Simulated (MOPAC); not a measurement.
MOPAC input (PM6):

```
PM6 FORCE THERMO(298,298) PRECISE LET GEO-OK AUX(PRECISION=9) THREADS=1
CHNO

N    -1.10185821 1    0.26169564 1    0.26006305 1
C     0.05582616 1   -0.07227327 1    0.02663995 1
O     1.16536310 1   -0.16709824 1   -0.34905126 1
H    -1.84395884 1   -0.11850508 1    0.81064625 1
```

Output:

```
 *******************************************************************************
 **                                                                           **
 **                              MOPAC v23.2.5                                **
 **                                                                           **
 *******************************************************************************
 ** MOPAC's Digital Object Identifier: https://doi.org/10.5281/zenodo.6511958 **
 **                                                                           **
 ** Please cite the open-source release paper for use of this MOPAC version:  **
 ** J. E. Moussa and J. J. P. Stewart (2026)                                  **
 ** MOPAC: An open-source semiempirical molecular orbital program             **
 ** J. Open Source Softw., 11(119), 8025, https://doi.org/10.21105/joss.08025 **
 *******************************************************************************

                              PM6 CALCULATION RESULTS

 *******************************************************************************
 *  PM6        - The PM6 Hamiltonian to be used
 *  GEO-OK     - OVERRIDE INTERATOMIC DISTANCE AND OTHER SAFETY CHECKS
 *  LET        - OVERRIDE SOME SAFETY CHECKS
 *  PRECISE    - TIGHTER CRITERIA TO BE USED
 *  FORCE      - FORCE CALCULATION SPECIFIED
 *  AUX        - OUTPUT AUXILIARY INFORMATION
 *  THERMO     - THERMODYNAMIC QUANTITIES TO BE CALCULATED
 *******************************************************************************
PM6 FORCE THERMO(298,298) PRECISE LET GEO-OK AUX(PRECISION=9) THREADS=1
 CHNO

   ATOM   CHEMICAL          X               Y               Z
  NUMBER   SYMBOL      (ANGSTROMS)     (ANGSTROMS)     (ANGSTROMS)

     1       N         -1.10185821  *   0.26169564  *   0.26006305  *
     2       C          0.05582616  *  -0.07227327  *   0.02663995  *
     3       O          1.16536310  *  -0.16709824  *  -0.34905126  *
     4       H         -1.84395884  *  -0.11850508  *   0.81064625  *

          CARTESIAN COORDINATES

    NO.       ATOM           X           Y           Z

     1         N         -1.1019      0.2617      0.2601
     2         C          0.0558     -0.0723      0.0266
     3         O          1.1654     -0.1671     -0.3491
     4         H         -1.8440     -0.1185      0.8106

 General Reference for PM6:
 "Optimization of Parameters for Semiempirical Methods V: Modification of NDDO Approximations
 and Application to 70 Elements", J. J. P. Stewart, J. Mol. Mod., 13, 1173-1213 (2007)
 URL: https://link.springer.com/article/10.1007/s00894-007-0233-4

           Empirical Formula: C H N O  =     4 atoms

      MOLECULAR POINT GROUP   :   Cs

      RHF CALCULATION, NO. OF DOUBLY OCCUPIED LEVELS = 8

          HEAT OF FORMATION =     -21.012520 KCALS/MOLE

          CARTESIAN COORDINATE DERIVATIVES

   NUMBER  ATOM         X            Y            Z

     1       N     -0.007862     0.003367     0.000000
     2       C      0.004421    -0.004963    -0.000001
     3       O      0.006646     0.003650     0.000000
     4       H     -0.003205    -0.002054     0.000000

 DIPOLE           X         Y         Z       TOTAL
 POINT-CHG.    -1.709    -1.541    -0.000     2.301
 HYBRID         0.181    -0.488     0.000     0.521
 SUM           -1.528    -2.029    -0.000     2.540

          GRADIENT NORM =   0.01376

          MOLECULAR WEIGHT =   43.02

          ROTATIONAL CONSTANTS IN CM(-1)

          A =   35.68646445   B =    0.36124048   C =    0.35762042

           PRINCIPAL MOMENTS OF INERTIA IN UNITS OF 10**(-40)*GRAM-CM**2

          A =        0.7844   B =       77.4906   C =       78.2750

          ORIENTATION OF MOLECULE IN FORCE CALCULATION

    NO.       ATOM         X         Y         Z

     1          N      -1.2079   -0.0837    0.0000
     2          C       0.0194   -0.0837    0.0000
     3          O       1.1632    0.1861    0.0000
     4          H      -1.9092   -0.7954   -0.0000

    FIRST DERIVATIVES WILL BE USED IN THE CALCULATION OF SECOND DERIVATIVES

    FOR POINT-GROUP Cs   THERE ARE   2 UNIQUE SYMMETRY FUNCTIONS.

(To convert to Hartree/Bohr^2, multiply by (10^(-21) x N x a0^2)/(4.184 x 627.51) =  0.0642)

           FORCE MATRIX IN MILLIDYNES/ANGSTROM

                  N  1       C  2       O  3       H  4
 ------------------------------------------------------
     N    1  16.199878
     C    2  11.751171  26.085379
     O    3   2.110118  13.557624  15.453630
     H    4   4.024581   1.232057   0.165304   4.377321

          HEAT OF FORMATION =     -21.012520 KCALS/MOLE

          ZERO POINT ENERGY      11.891 KCAL/MOL

           NORMAL COORDINATE ANALYSIS (Total motion = 1 Angstrom)

   Root No.       1         2         3         4         5         6

                 1 A'      1 A"      2 A'      3 A'      4 A'      5 A'

                 512.2     539.0     824.0    1376.2    2263.6    2802.7

           1   -0.0469   -0.0000    0.0504   -0.2871   -0.1444   -0.0591
           2   -0.0687    0.0000   -0.1030   -0.0185   -0.0170   -0.0425
           3    0.0000   -0.0397   -0.0000   -0.0000   -0.0000   -0.0000
           4   -0.0368    0.0000   -0.0310    0.0083    0.3948    0.0126
           5    0.2641   -0.0000    0.0917   -0.0606    0.0682   -0.0020
           6    0.0000    0.2359    0.0000   -0.0000    0.0000    0.0000
           7    0.0498   -0.0000    0.0127    0.2688   -0.1513   -0.0001
           8   -0.1108    0.0000   -0.0138    0.0613   -0.0377   -0.0004
           9   -0.0000   -0.1032   -0.0000    0.0000   -0.0000   -0.0000
          10    0.3002   -0.0000   -0.5321   -0.3754   -0.2973    0.6719
          11   -0.4352    0.0000    0.5564    0.0058    0.0215    0.6198
          12   -0.0000   -0.6212    0.0000    0.0000    0.0000    0.0000

           MASS-WEIGHTED COORDINATE ANALYSIS (NORMAL COORDINATES)

   Root No.       1         2         3         4         5         6

                 1 A'      1 A"      2 A'      3 A'      4 A'      5 A'

                 512.2     539.0     824.0    1376.2    2263.6    2802.7

           1   -0.1449   -0.0000    0.1987   -0.6713   -0.3287   -0.2307
           2   -0.2121    0.0000   -0.4063   -0.0433   -0.0386   -0.1658
           3    0.0000   -0.1328   -0.0000   -0.0000   -0.0000   -0.0000
           4   -0.1052    0.0000   -0.1132    0.0180    0.8323    0.0455
           5    0.7553   -0.0000    0.3351   -0.1312    0.1438   -0.0071
           6    0.0000    0.7313    0.0000   -0.0000    0.0000    0.0000
           7    0.1643   -0.0000    0.0535    0.6716   -0.3680   -0.0002
           8   -0.3655    0.0000   -0.0580    0.1533   -0.0917   -0.0017
           9   -0.0000   -0.3694   -0.0000    0.0000   -0.0000   -0.0000
          10    0.2486   -0.0000   -0.5632   -0.2354   -0.1816    0.7040
          11   -0.3605    0.0000    0.5890    0.0036    0.0131    0.6493
          12   -0.0000   -0.5578    0.0000    0.0000    0.0000    0.0000

          DESCRIPTION OF VIBRATIONS

 VIBRATION          1    1A'         ATOM PAIR     ENERGY CONTRIBUTION    RADIAL
 FREQUENCY           512.17         N 1 -- C 2         +45.0% ( 95.2%)      0.2%
 TRANSITION DIPOLE   0.9187         C 2 -- O 3         +39.5% ( 89.2%)      0.0%
 TRAVEL (Ang.)       0.1697         N 1 -- H 4         +15.4% ( 55.7%)     16.4%
 REDUCED MASS        4.5737
 EFFECTIVE MASS     13.1052
 FORCE CONSTANT      0.7069

 VIBRATION          2    1A"         ATOM PAIR     ENERGY CONTRIBUTION    RADIAL
 FREQUENCY           538.98         C 2 -- O 3         +52.2% ( 67.1%)      0.0%
 TRANSITION DIPOLE   0.1888         N 1 -- C 2         +35.3% ( 55.2%)      0.0%
 TRAVEL (Ang.)       0.1806         N 1 -- H 4         +12.5% ( 32.8%)      0.0%
 REDUCED MASS        3.8349
 EFFECTIVE MASS      7.7146
 FORCE CONSTANT      0.6564

 VIBRATION          3    2A'         ATOM PAIR     ENERGY CONTRIBUTION    RADIAL
 FREQUENCY           824.00         N 1 -- H 4         +68.7% ( 90.4%)      1.9%
 TRANSITION DIPOLE   2.0108         N 1 -- C 2         +24.6% ( 54.1%)     15.0%
 TRAVEL (Ang.)       0.2591         C 2 -- O 3          +6.7% ( 28.3%)      2.8%
 REDUCED MASS        1.2191
 EFFECTIVE MASS      4.8923
 FORCE CONSTANT      0.4877

 VIBRATION          4    3A'         ATOM PAIR     ENERGY CONTRIBUTION    RADIAL
 FREQUENCY          1376.22         N 1 -- C 2         +34.8% ( 68.6%)     98.4%
 TRANSITION DIPOLE   0.1981         N 1 -- H 4         +33.2% ( 67.0%)     59.9%
 TRAVEL (Ang.)       0.0870         C 2 -- O 3         +32.0% ( 65.8%)     96.8%
 REDUCED MASS        6.4775
 EFFECTIVE MASS     14.7179
 FORCE CONSTANT      7.2282

 VIBRATION          5    4A'         ATOM PAIR     ENERGY CONTRIBUTION    RADIAL
 FREQUENCY          2263.64         C 2 -- O 3         +49.9% ( 87.4%)     99.9%
 TRANSITION DIPOLE   6.9720         N 1 -- C 2         +46.9% ( 84.7%)     97.6%
 TRAVEL (Ang.)       0.0671         N 1 -- H 4          +3.2% ( 22.1%)     80.7%
 REDUCED MASS        6.6141
 EFFECTIVE MASS     12.3672
 FORCE CONSTANT     19.9679

 VIBRATION          6    5A'         ATOM PAIR     ENERGY CONTRIBUTION    RADIAL
 FREQUENCY          2802.70         N 1 -- H 4         +97.7% ( 99.8%)     99.4%
 TRANSITION DIPOLE   1.6106         N 1 -- C 2          +2.2% ( 15.1%)     75.2%
 TRAVEL (Ang.)       0.1601
 REDUCED MASS        0.9391
 EFFECTIVE MASS      1.6280
 FORCE CONSTANT      4.3465

      SYMMETRY NUMBER FOR POINT-GROUP Cs  =  1

          SYSTEM IS A GROUND STATE

 CHNO

          MOLECULE IS NOT LINEAR

          THERE ARE  6 GENUINE VIBRATIONS IN THIS SYSTEM
          THIS THERMODYNAMICS CALCULATION IS LIMITED TO
          MOLECULES WHICH HAVE NO INTERNAL ROTATIONS

                    CALCULATED THERMODYNAMIC PROPERTIES
                                          *
   TEMP. (K)   PARTITION FUNCTION   H.O.F.    ENTHALPY  HEAT CAPACITY ENTROPY
                                   KCAL/MOL   CAL/MOLE    CAL/K/MOL  CAL/K/MOL

 298.00  VIB.     0.1204D+01                   308.4223     3.1162     1.4033
         ROT.     0.2461D+04                   888.2803     2.9808    18.4972
         INT.     0.2962D+04                  1196.7026     6.0971    19.9005
         TRA.     0.2728D+27                  1480.4672     4.9680    37.2018
         TOT.                      -21.013    2677.1697    11.0651    57.1023

   *: NOTE: HEATS OF FORMATION ARE RELATIVE TO THE
            ELEMENTS IN THEIR STANDARD STATE AT 298K
              (=  Standard Enthalpy of Formation).

            Hvib:  Zero-point energy is not included.
                   frequencies of less than zero cm-1 are not included.
            Hrot = (3/2)RT
            Htra = (3/2)RT + pV = (5/2)RT

            Heat capacity is Cp, not Cv

          For more information, see: HTTP://OpenMOPAC.net/Manual/thermochemistry.html

           FORCE CONSTANT IN CARTESIAN COORDINATES (Millidynes/A)

    ATOM   CHEMICAL       X               Y               Z
   NUMBER   SYMBOL  FORCE CONSTANT  FORCE CONSTANT  FORCE CONSTANT

      1       N       15.329526        2.898487        0.040923
      2       C       25.322270        2.581099        1.099035
      3       O       14.680736        1.177750        0.373861
      4       H        2.611900        2.127213        0.053509

 **********************
 *                    *
 * JOB ENDED NORMALLY *
 *                    *
 **********************

 == MOPAC DONE ==
```
